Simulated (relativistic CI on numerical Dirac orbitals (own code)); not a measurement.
# U2+: 6s photoemission

Computed with this model: Dirac-Coulomb-Breit CI, separate exchange-only KLI orbitals for each configuration, QED by a radiative potential, valence Slater integrals scaled by 0.8, multiplet model of photoemission in the sudden approximation; configurations [Rn] 5f4 → [Xe] 4f14 5d10 5f4 6s 6p6; 300 K; Lorentzian 2 eV and Gaussian 0.6 eV FWHM. Energies are those of the free ion, without screening or charge transfer. The energies are binding energies and can lie tens of eV above those of solids. Without intra-shell correlation the exchange splitting of an s hole comes out too large, often by half or more. S is read from ⟨S²⟩ = S(S + 1).

free ion: ground-state S = 1.90, centroid 65.37 eV. Peaks (eV, height): 64.2 (100), 67.2 (63).

Strongest unbroadened transitions for free ion:

```csv
Energy (eV),Relative strength
64.14,100.0
64.36,41.6
65.84,0.7
66.01,0.1
66.20,1.6
66.49,0.7
66.69,10.7
67.18,0.3
67.40,58.9
67.46,9.0
67.56,0.8
67.75,0.6
68.21,0.5
68.45,1.2
68.70,0.1
69.08,0.1
69.09,0.1
69.39,0.1
```
